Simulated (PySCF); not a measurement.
Question: Write a Z-matrix for InChI=1S/C9H11N/c1-8(2)10-9-6-4-3-5-7-9/h3-7H,1-2H3 as optimised with PBE0-D3(BJ)/def2-SVP.

Answer: 
Z-matrix in Å and degrees, rows numbered from 1:
```
C 
C   1  1.4997
C   2  1.5047  1  116.20
N   2  1.2735  1  118.37  3   179.27
C   4  1.3941  2  122.81  1   177.94
C   5  1.4031  4  119.60  2   112.40
C   6  1.3914  5  120.36  4   177.78
C   7  1.3955  6  120.56  5    -1.14
C   8  1.3940  7  119.33  6     0.10
C   9  1.3928  8  120.47  7     0.59
H   1  1.0968  2  110.05  3   176.42
H   1  1.1026  2  110.37  3   -62.89
H   1  1.1021  2  110.72  3    55.06
H   3  1.1013  2  109.96  1    48.59
H   3  1.0974  2  112.28  1   170.57
H   3  1.1024  2  110.08  1   -68.48
H   6  1.0919  5  118.68  4    -2.35
H   7  1.0930  6  119.44  5   179.27
H   8  1.0921  7  120.33  6  -179.45
H   9  1.0930  8  120.08  7  -179.55
H  10  1.0925  5  119.01  4     2.25
```

The 8 C–C bonds span 1.391 Å (C6–C7, aromatic) to 1.505 Å (C2–C3, drawn single), a spread of 0.114 Å. Of the pairs four or more bonds apart, C5···H15 is among the closest relative to their van der Waals radii: 2.53 Å, 87 % of the sum of Bondi's values. The 6-membered ring C5–C6–C7–C8–C9–C10 has internal angles of 118.9° to 120.6° (sum 720°, against 720° for a flat polygon); it is planar, 0.00 Å rms from its mean plane, widest ring torsion 1°. The C–N distances run from 1.273 Å (C2=N4, drawn double) to 1.394 Å (N4–C5, drawn single), a spread of 0.121 Å.

Computed, not measured: PBE0-D3(BJ)/def2-SVP geometry optimisation, gas phase in PySCF 2.14.0.

Point group: C1 (no symmetry element, even within 0.4 Å). PBE0-D3(BJ)/def2-SVP frequencies: not computed here. One conformer, not necessarily the lowest (C2–N4–C5–C6 112°).

The run took about 4 min of CPU time (one thread, shared machine). This is the geometry optimisation.
